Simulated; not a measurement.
Reactions of FH3O2Si (`O[SiH](O)F`).

Calculated with an electronic-structure code (gas phase, PBE0-D4/def2-TZVP geometries, no zero-point term in ΔE). CBS: MP2 limit from def2 TZ/QZ plus the TZ coupled-cluster correction, frozen cores. This one scheme is used for every species. Functionals use def2-TZVPP. Elements past krypton have def2 core potentials. For Ge, In outer-core shells are correlated without core-valence functions, which leaves a few kJ/mol of doubt a bond. Scalar relativity is left out up to krypton. One conformer a species, not always the lowest.

| reaction | CCSD/CBS(def2) (kJ/mol) | ωB97X-V (kJ/mol) | CCSD(T)/CBS(def2) (kJ/mol) |
| --- | --- | --- | --- |
| `O[SiH](O)F` + `C=C(F)CCl` → `C=C(F)[SiH](O)O` + `FCCl` | 229 | 215 | 227 |
| `O[SiH](O)F` + `[NH2][GeH2][OH]` → `[OH][GeH2][NH][SiH](O)O` + H–F | 65 | 65 | 60 |
| `O[SiH](O)F` + `[SiH3][SiH2][InH2]` → `O[SiH](F)[SiH2][SiH3]` + `[OH][InH2]` | 128 | 119 | 123 |
| `O[SiH](O)F` + `[NH2][GeH3]` → `O[SiH](F)[NH][GeH3]` + H₂O | 33 | 35 | 31 |
| `O[SiH](O)F` + `O[SiH](S)Cl` → `O[SiH](O)S[SiH](O)Cl` + H–F | 91 | 90 | 84 |
| `O[SiH](O)F` + `OC(O)C[SiH3]` → `O[SiH](F)C[SiH3]` + `OC(O)O` | 112 | 103 | 111 |
| `O[SiH](O)F` + `CC[SiH](Cl)Cl` → `O[SiH](F)[SiH](Cl)Cl` + `CCO` | 231 | 218 | 229 |
| `O[SiH](O)F` + `O[SiH2]F` → `O[SiH](O)O[SiH2]F` + H–F | 26 | 31 | 25 |
| `O[SiH](O)F` + `C=C[SiH2]C=N` → `C=C[SiH2][Si](O)(O)F` + `C=N` | 3 | -3 | 2 |
| `O[SiH](O)F` + `CO[SiH2]N[SiH2]F` → `O[Si](O)(F)N[SiH2]F` + `CO[SiH3]` | -5 | -7 | -5 |

Largest T1 diagnostic: 0.017, for `[OH][InH2]`.

Wall times of runs on species here (2 to 14 atoms): PBE0-D4/def2-TZVPP single point (29 runs), 0.15 to 13 s each on 2 to 4 threads, plus one NVIDIA H100 GPU for 5 of the runs; PBE0-D4/def2-TZVP vibrational analysis (20 runs), 0.8 s to 6.2 min each on 2 to 4 threads, plus one NVIDIA H100 GPU for one of the runs. They ran on various AMD EPYC, Arm Neoverse and Intel Xeon processors (where recorded). Some hosts and some GPUs were shared, so the times are rough. The program was a development build.
